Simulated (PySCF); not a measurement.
Mg(H)(SMe) (CH4MgS), SMILES C[S][MgH]. Atoms are numbered in the order given.

```xyz
7

Mg    -0.2819     0.2954     1.5807
H     -0.9737     0.8493     3.0201
S      0.6242    -0.4358    -0.3955
C     -0.5490     0.2426    -1.6503
H     -0.9734    -0.5854    -2.2145
H      0.0028     0.8908    -2.3281
H     -1.3662     0.8168    -1.2154
```

Geometry optimised at B3LYP-D3(BJ)/def2-TZVP. The geometry has at least one imaginary mode, so it is a saddle point at that level.

These are HF/def2-TZVPD run with PySCF values and carry that method's errors.

Mulliken values depend strongly on the basis, most of all with diffuse functions as here. ESP charges are fitted to the potential on shells at 1.4 to 2.0 van der Waals radii. Atomic charges (e):

```
atom  meta-Löwdin  Mulliken  ESP fit    IAO
----  -----------  --------  -------  -----
Mg1          1.27      0.70     0.91   1.38
H2          -0.52     -0.25    -0.45  -0.59
S3          -0.73     -0.64    -0.53      …
C4          -0.33     -0.19    -0.40      …
H5           0.11      0.12     0.17      …
H6           0.11      0.12     0.18      …
H7           0.08      0.14     0.12      …
```

Task: What belongs in the gaps? (An estimate is asked for; the answer gives what the named calculation found.)

Result: 
- S3, IAO: -0.75
- C4, IAO: -0.44
- H5, IAO: 0.14
- H6, IAO: 0.14
- H7, IAO: 0.11
